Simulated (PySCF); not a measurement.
H2S, charge +1, doublet, at a GFN2-xTB geometry (a state made from the parent by changing its charge; the spin is typed, not shown lowest).

Input for PySCF:
```python
from pyscf import gto, scf, dft

mol = gto.M(
    atom='''
S    -0.000362   -0.002134    0.103903
H    -0.038472    1.008615   -0.811003
H     0.044257   -0.974478   -0.851437
''',
    basis='aug-cc-pvdz',
    charge=1,
    spin=1,
    verbose=3,
)

mf = dft.UKS(mol)
mf.xc = 'wb97x'
mf.kernel()
```

### Question
What does this run give for the total energy, number of basis functions, nuclear repulsion energy, HOMO energy, Mulliken (on the basis functions themselves) charges in atom order, <S^2>?

### Answer

```yaml
total_energy: -399.0072 Eh
number_of_basis_functions: 45
nuclear_repulsion_energy: 12.6825 Eh
HOMO energy: -20.56 eV
Mulliken (on the basis functions themselves) charges in atom order: S1 0.42, H2 0.29, H3 0.29
"<S^2>": 0.754
```

These values belong to the state on which the SCF converged, which isn't shown to be the lowest.
